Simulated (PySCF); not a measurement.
## Core levels of `C[CH2][Sb]([CH3])[CH3]`, C$_{4}$H$_{11}$Sb

Bonds: Sb1-C2, Sb1-C6, Sb1-C10, C10-C11. C2 carries H3, H4, H5; C6 carries H7, H8, H9; C10 carries H12, H13; C11 carries H14, H15, H16.

[PySCF 2.14 with density-fitted X2C routines: core levels; PBE0/pcSseg-1 (x2c-TZVPall-2c with s functions decontracted on Sb), gas phase, Gaussian nuclear model, structure from PBE0-D3(BJ)/def2-SVP]

Spinor energies are not binding energies: they lack relaxation and carry the functional's self-interaction error, while the splittings of deep shells compare well with spectra.

Q: List the spinor energies −ε of Sb1 between 25 eV and 9 keV with their spin–orbit splittings (spin–orbit X2C-1e with SNSO screening).

A: 
| shell | −ε (eV) | splitting (eV) |
| --- | --- | --- |
| 2s | 4640.3 |  |
| 2p1/2 | 4337.8 | 251.31 |
| 2p3/2 | 4086.5 |  |
| 3s | 919.3 |  |
| 3p1/2 | 795.5 | 46.86 |
| 3p3/2 | 748.7 |  |
| 3d3/2 | 530.6 | 9.56 |
| 3d5/2 | 521.0 |  |
| 4s | 154.70 |  |
| 4p1/2 | 112.30 | 8.70 |
| 4p3/2 | 103.61 |  |
| 4d3/2 | 36.10 | 1.26 |
| 4d5/2 | 34.84 |  |

Run time: the PySCF run behind this (16 atoms in its input) needed 2.9 min on one thread of Arm Neoverse V2, with a peak memory of 1.4 GiB. The host was shared with other jobs.
